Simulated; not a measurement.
Ra4+, 84 electrons, occupied as [Xe] 4f14 5d8 6s2 6p4 6d2 (not the ground configuration).

All-electron calculation, Dirac Kohn-Sham, BLYP, spin-unpolarised, spherical densities, finite nucleus; open shells fill j = l - 1/2 first; Fermi nuclear charge, rms radius 5.7211 fm. Program: a radial shooting solver on a logarithmic mesh with Libxc functionals.

Energy parts (hartree):
total: -25030.8135
kinetic: 29954.8743
electron-nucleus: -63820.0831
Hartree: 9274.8522
exchange-correlation: -440.4569

Orbitals (lengths in bohr, moments of r in powers of bohr; r(max) is where P^2 peaks):
orbital,occ.,eigenvalue (hartree),<1/r>,r(max)
1s1/2,2,-3820.745,113.4,0.008784
2s1/2,2,-703.2887,28.42,0.05190
2p1/2,2,-677.7849,28.39,0.03743
2p3/2,4,-564.7535,21.65,0.04585
3s1/2,2,-176.0222,10.38,0.1462
3p1/2,2,-164.3263,10.30,0.1356
3p3/2,4,-138.5959,8.524,0.1525
3d3/2,4,-119.5706,8.427,0.1177
3d5/2,6,-114.2331,8.053,0.1222
4s1/2,2,-44.75488,4.440,0.3265
4p1/2,2,-39.53802,4.333,0.3228
4p3/2,4,-32.98265,3.720,0.3561
4d3/2,4,-24.53224,3.535,0.3449
4d5/2,6,-23.31375,3.404,0.3546
4f5/2,6,-12.24943,3.116,0.3056
4f7/2,8,-11.94599,3.066,0.3100
5s1/2,2,-10.88966,1.941,0.6880
5p1/2,2,-8.93030,1.831,0.7114
5p3/2,4,-7.45505,1.611,0.7824
5d3/2,4,-4.56668,1.392,0.8571
5d5/2,4,-4.34765,1.346,0.8808
6s1/2,2,-2.86399,0.8528,1.457
6p1/2,2,-2.26928,0.7684,1.582
6p3/2,2,-1.98010,0.6858,1.745
5f5/2,0,-1.43241,0.8837,1.176
5f7/2,0,-1.40782,0.8694,1.194
6d3/2,2,-1.22432,0.5304,2.177
6d5/2,0,-1.19087,0.5161,2.237
7s1/2,0,-1.09748,0.4056,3.056
7p1/2,0,-0.91469,0.3632,3.419
7p3/2,0,-0.84105,0.3357,3.712
7d3/2,0,-0.59362,0.2722,4.710

The highest occupied level is 6d3/2 at -33.315 eV. The configuration is held as typed, so some empty levels lie below it. The density falls to 0.001 e/bohr^3 at r = 3.93 bohr.

The calculation behind this took 0.28 s (wall time) on one thread (processor not recorded).
